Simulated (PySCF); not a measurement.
## SMILES N#C[SiH2][C@@H]1C[Si@@H]1[Se][SiH3], C3H9NSeSi3

Molfile (atoms numbered from 1):
```
C3H9NSeSi3
     RDKit          3D

 17 17  0  0  0  0  0  0  0  0999 V2000
   -1.3115    2.5277    1.9891 N   0  0  0  0  0  0  0  0  0  0  0  0
   -1.5094    1.5063    1.5086 C   0  0  0  0  0  0  0  0  0  0  0  0
   -1.8102   -0.1625    0.7176 Si  0  0  0  0  0  4  0  0  0  0  0  0
   -1.0687   -0.0218   -1.0053 C   0  0  2  0  0  0  0  0  0  0  0  0
   -0.8761   -1.3189   -1.8232 C   0  0  0  0  0  0  0  0  0  0  0  0
    0.7309   -0.4130   -1.4696 Si  0  0  2  0  0  4  0  0  0  0  0  0
    2.1168   -1.3052    0.0962 Se  0  0  0  0  0  2  0  0  0  0  0  0
    2.5788    0.5444    1.3705 Si  0  0  0  0  0  4  0  0  0  0  0  0
   -1.1218   -1.1516    1.5499 H   0  0  0  0  0  0  0  0  0  0  0  0
   -3.2620   -0.3677    0.7107 H   0  0  0  0  0  0  0  0  0  0  0  0
   -1.5069    0.7803   -1.5916 H   0  0  0  0  0  0  0  0  0  0  0  0
   -1.3011   -1.3173   -2.8168 H   0  0  0  0  0  0  0  0  0  0  0  0
   -1.0909   -2.2422   -1.3026 H   0  0  0  0  0  0  0  0  0  0  0  0
    1.3913    0.3680   -2.5026 H   0  0  0  0  0  0  0  0  0  0  0  0
    1.3255    1.0260    1.9328 H   0  0  0  0  0  0  0  0  0  0  0  0
    3.5128    0.0353    2.3634 H   0  0  0  0  0  0  0  0  0  0  0  0
    3.1954    1.5243    0.4816 H   0  0  0  0  0  0  0  0  0  0  0  0
  1  2  3  0
  2  3  1  0
  3  4  1  0
  4  5  1  0
  5  6  1  0
  6  7  1  0
  7  8  1  0
  6  4  1  0
  3  9  1  0
  3 10  1  0
  4 11  1  6
  5 12  1  0
  5 13  1  0
  6 14  1  6
  8 15  1  0
  8 16  1  0
  8 17  1  0
M  END
```

Method: TDDFT BHandHLYP/def2-SVPD circular dichroism and optical rotation, one conformer, gas phase (PySCF). Geometry: GFN2-xTB.

The molecule is flexible and this is one conformer; a measurement averages over conformers. The calculation is non-relativistic, which matters for the atoms heavier than Zn.

(1) Draw the ECD and absorption spectra from the lowest 8 states, each a Gaussian of half-width 0.25 eV at 1/e height.

## Answers

(1) 
```
E (eV)  λ (nm)  Δε (L mol⁻¹ cm⁻¹)  ε (L mol⁻¹ cm⁻¹)
  5.10     243               0.00              18.3
  5.20     239              -0.01              79.9
  5.30     234              -0.03               255
  5.40     230              -0.10               591
  5.50     225              -0.27              1000
  5.60     221              -0.80              1270
  5.70     218              -2.72              1360
  5.80     214              -8.80              1780
  5.90     210             -23.25              3590
  6.00     207             -47.86              7640
  6.10     203             -75.55             13300
  6.20     200             -89.84             17700
  6.30     197             -77.47             17900
  6.40     194             -43.09             13800
  6.50     191              -4.83              8240
  6.60     188             +23.54              4170
  6.70     185             +38.03              2270
```
Δε uses R in velocity form, ε uses f in length form. Only the states computed contribute, so the short-wavelength end is incomplete.

The PySCF run behind this (17 atoms in its input) took 2.5 min on one thread of Arm Neoverse V2, with a peak memory of 1.2 GiB. The host was shared, so the time is rough.
